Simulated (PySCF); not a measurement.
An unknown is described by computed data only.

Formula: C4H6ClFO2.

| Quantity | Value |
| --- | --- |
| UV, strongest line | among the 6 lowest singlet transitions: S4 at 8.06 eV (154 nm, f = 0.022) [TDDFT PBE0/def2-SVPD] |
| 13C NMR | chemical shifts (computed TMS as zero) by class: 117.3 (1 C), 67.4 (2 C), 58.6 (1 C) ppm [GIAO PBE0/pcSseg-1] |
| Polarisability | 67.4 au [PBE0/def2-SVPD] |
| 1H NMR | chemical shifts (computed TMS as zero) by class: 6.21 (1 H), 4.70 (2 H), 4.05 (2 H), 3.67 (1 H) ppm [GIAO PBE0/pcSseg-1] |
| Rotational structure | rotational constants A, B, C: 3.517, 1.277, 1.157 GHz [GFN2-xTB] |
| NMR, other nuclei | isotropic shieldings of nuclei other than C and H, by class: 256 (2 O), 299 (1 F), 795 (1 Cl) ppm [GIAO PBE0/pcSseg-1] |
| Dipole | 2.32 D [PBE0/def2-SVPD] |
| Triplet | lowest triplet excitation (Tamm–Dancoff): 6.55 eV [TDA PBE0/def2-SVPD] |

Gas-phase values; electronic properties from PySCF, density fitting. Levels stand in brackets. NMR shifts are as computed; neighbouring signals can stand in another order in a measured spectrum. One conformer (not necessarily the lowest) at the GFN2-xTB geometry, without solvent, vibrations or thermal averaging. NMR classes are plain means over equivalent atoms (diastereotopic ones count apart unless rotation or inversion swaps them), as if these changed places fast.

Q: Propose a structure and show how it fits.

A: Numbering: `[F:1][C@H:2]1[O:3][CH2:4][C@H:5]([Cl:6])[CH2:7][O:8]1`. Its formula, C4H6ClFO2, gives 1 degree of unsaturation: 1 ring and 0 π bonds in the structure found. 4 carbons fall into 3 classes; from least to most shielded: sp3 carbon bearing two oxygens [C2] (117.3 ppm), ring sp3 carbon bound to oxygen [C4/C7] (67.4 ppm, 2 C), sp3 C–Cl carbon [C5] (58.6 ppm). Hydrogen classes from least to most shielded: 1 H on an sp3 carbon bearing two oxygens, C2 (6.21 ppm), 2 H on 2 like atoms (sp3 carbon bound to oxygen), C4/C7 (4.70 ppm), 2 H on 2 like atoms (sp3 carbon bound to oxygen), C4/C7 (4.05 ppm), 1 H on an sp3 C–Cl carbon, C5 (3.67 ppm). The other shieldings belong to: 256 ppm, cyclic ether oxygen [O3/O8]; 299 ppm, alkyl fluorine [F1]; 795 ppm, alkyl chlorine [Cl6]. The optimised geometry has point group Cs and is an asymmetric top. Structure: `F[C@H]1OC[C@H](Cl)CO1`. Computed isomers that give other values at the same levels: `F[C@H](Cl)C1OCCO1` (dipole moment: 2.04 D; this holds for the one conformer computed); `C[C@@](F)(Cl)CC(=O)O` (13C chemical shifts (computed TMS as zero) by class: 173.2 (1 C), 121.4 (1 C), 50.5 (1 C), 31.5 (1 C) ppm); `COC(=O)[C@@H](F)CCl` (rotational constant A: 4.464 GHz; this holds for the one conformer computed). The assignments are read from this structure; whether some other isomer fits the data as well wasn't checked.

Time and hardware: 5 timed runs behind this (inputs of 14 atoms) took 26 to 56 s of wall time each (median 41 s), on one thread of various AMD EPYC, Arm Neoverse and Intel Xeon processors (where recorded). Of these: PBE0/pcSseg-1 NMR shielding (2 runs), 26 to 56 s each; TDDFT PBE0/def2-SVPD (2 runs), 41 to 42 s each. Each time covers all that its run computed. Some hosts were shared with other jobs.
